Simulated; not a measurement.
Ac+, configuration [Rn] 7s2.

Method: Dirac Kohn-Sham, BLYP, spin-unpolarised, spherical densities, finite nucleus; Fermi nuclear charge, rms radius 5.6697 fm; computed with a radial shooting solver on a logarithmic mesh with Libxc functionals.

Energy parts (hartree):
total: -25774.5135
kinetic: 31004.6452
electron-nucleus: -65991.3521
Hartree: 9663.5803
exchange-correlation: -451.3868

Orbitals (lengths in bohr, moments of r in powers of bohr):
| orbital | occ. | eigenvalue (hartree) | <r> |
|---|---|---|---|
| 1s1/2 | 2 | -3923.828 | 0.01434 |
| 2s1/2 | 2 | -723.8808 | 0.05946 |
| 2p1/2 | 2 | -697.8636 | 0.04832 |
| 2p3/2 | 4 | -578.4177 | 0.05814 |
| 3s1/2 | 2 | -180.6578 | 0.1547 |
| 3p1/2 | 2 | -168.7095 | 0.1455 |
| 3p3/2 | 4 | -141.4375 | 0.1632 |
| 3d3/2 | 4 | -122.0587 | 0.1410 |
| 3d5/2 | 6 | -116.4309 | 0.1463 |
| 4s1/2 | 2 | -45.05145 | 0.3376 |
| 4p1/2 | 2 | -39.70082 | 0.3365 |
| 4p3/2 | 4 | -32.71405 | 0.3724 |
| 4d3/2 | 4 | -24.06418 | 0.3710 |
| 4d5/2 | 6 | -22.76879 | 0.3820 |
| 4f5/2 | 6 | -11.43266 | 0.3761 |
| 4f7/2 | 8 | -11.10643 | 0.3817 |
| 5s1/2 | 2 | -9.85160 | 0.7150 |
| 5p1/2 | 2 | -7.83337 | 0.7478 |
| 5p3/2 | 4 | -6.26404 | 0.8281 |
| 5d3/2 | 4 | -3.31361 | 0.9451 |
| 5d5/2 | 6 | -3.08662 | 0.9748 |
| 6s1/2 | 2 | -1.73178 | 1.599 |
| 6p1/2 | 2 | -1.16915 | 1.799 |
| 6p3/2 | 4 | -0.91792 | 2.029 |
| 7s1/2 | 2 | -0.33541 | 3.946 |

The highest occupied level is 7s1/2 at -9.127 eV. The density falls to 0.001 e/bohr^3 at r = 5.15 bohr. Summed over all electrons, <r^2> = 87.95 bohr^2, which gives a Langevin (diamagnetic) susceptibility term of -69.7 x 10^-6 cm^3/mol. The electron density at the nucleus is 4.848e+06 e/bohr^3. For comparison, the ionisation energy in NIST's Atomic Spectra Database is 11.75 eV (semi-empirical). In exact Kohn-Sham theory the highest level is minus the ionisation energy, but local and semilocal functionals leave it too shallow, through self-interaction and a potential that decays too fast; potentials with the right tail come closer.

Time and hardware: the run behind this took 0.23 s of wall time on one thread (processor not recorded).
